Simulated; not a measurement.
Results of a calculation; reference values are marked as such.
W XLIX, 26 electrons, occupied as [Ar] 3d8.

Level of theory: scalar-relativistic Kohn-Sham, PBE, spin-polarised, spherical densities, finite nucleus; open shells are filled with parallel spins first (spin-orbit coupling, left out, can overturn this in heavy ions); Fermi nuclear charge, rms radius 5.3658 fm (a radial shooting solver on a logarithmic mesh with Libxc functionals).

Energy parts (hartree):
total: -14349.8479
kinetic: 15961.2990
electron-nucleus: -32542.0737
Hartree: 2454.7179
exchange-correlation: -223.7911

Orbitals (lengths in bohr, moments of r in powers of bohr):
orbital  occ.  eigenvalue (hartree)      <r^2>
1s up       1             -2651.936  0.0004630
1s down     1             -2651.932  0.0004630
2s up       1             -537.5995   0.007073
2s down     1             -537.2839   0.007068
2p up       3             -482.7219   0.005841
2p down     3             -482.4709   0.005835
3s up       1             -191.2556    0.04344
3s down     1             -190.9036    0.04350
3p up       3             -174.9059    0.04341
3p down     3             -174.5508    0.04349
3d up       5             -157.4109    0.03501
3d down     3             -156.9672    0.03510

The highest occupied level is 3d down at -4271.3 eV. The electron density at the nucleus is 1.509e+06 e/bohr^3 (large components only).

Timing: the calculation behind this needed 0.11 s (wall time) on one thread (processor not recorded).
